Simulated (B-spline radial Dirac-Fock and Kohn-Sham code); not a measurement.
## Elastic scattering of 301 eV electrons by atomic radium

Model: relativistic (Dirac) partial waves in the static field of the Dirac-Fock atom with Furness-McCarthy exchange, without polarisation or absorption potentials. Program: a B-spline atomic structure program.

Input of the calculation (task.json; shells as n, l, electrons):

```json
{"items": [{
  "Z": 88,
  "q": 0,
  "cfg": [[1, 0, 2], [2, 0, 2], [2, 1, 6], [3, 0, 2], [3, 1, 6], [3, 2, 10], [4, 0, 2], [4, 1, 6], [4, 2, 10], [4, 3, 14], [5, 0, 2], [5, 1, 6], [5, 2, 10], [6, 0, 2], [6, 1, 6], [7, 0, 2]],
  "A": 226,
  "rrms": 5.7211,
  "do": "elastic",
  "energies": [[301.0, 0]],
  "theta": [0, 0.5, 1, 2, 4, 8, 12, 16, 24, 32, 45, 60, 75, 90, 105, 120, 135, 150, 165, 180]
}]}
```

Run with: `python xray2_run.py task.json out`

| θ (°) | dσ/dΩ (a₀²/sr) | Sherman function |
| --- | --- | --- |
| 0 | 328 | 0.000 |
| 0.5 | 325 | 0.000 |
| 1 | 318 | 0.000 |
| 2 | 290 | 0.000 |
| 4 | 207 | -0.001 |
| 8 | 72.9 | -0.001 |
| 12 | 29.7 | 0.005 |
| 16 | 17.8 | 0.016 |
| 24 | 8.45 | 0.036 |
| 32 | 2.69 | 0.041 |
| 45 | 0.636 | -0.185 |
| 60 | 1.83 | 0.001 |
| 75 | 0.276 | 0.190 |
| 90 | 0.229 | -0.287 |
| 105 | 0.400 | -0.221 |
| 120 | 0.0678 | -0.111 |
| 135 | 0.152 | 0.199 |
| 150 | 0.00304 | -0.212 |
| 165 | 0.691 | -0.035 |
| 180 | 1.53 | 0.000 |

The total elastic cross section is 27.4 a₀², the first transport cross section 4.90 a₀² and the second, weighted with (3/2) sin²θ, 7.93 a₀². The mean deflection is ⟨1 − cos θ⟩ = 0.179, and 5.7 % of the collisions scatter beyond 90°.

On this grid of angles the cross section has minima near 45°, 90°, 120°, 150°, from interference among the few low partial waves with large phase shifts.

Phase shifts modulo π (rad) for κ = −1 to −5: 0.881, -1.495, -0.846, -0.550, -0.390.
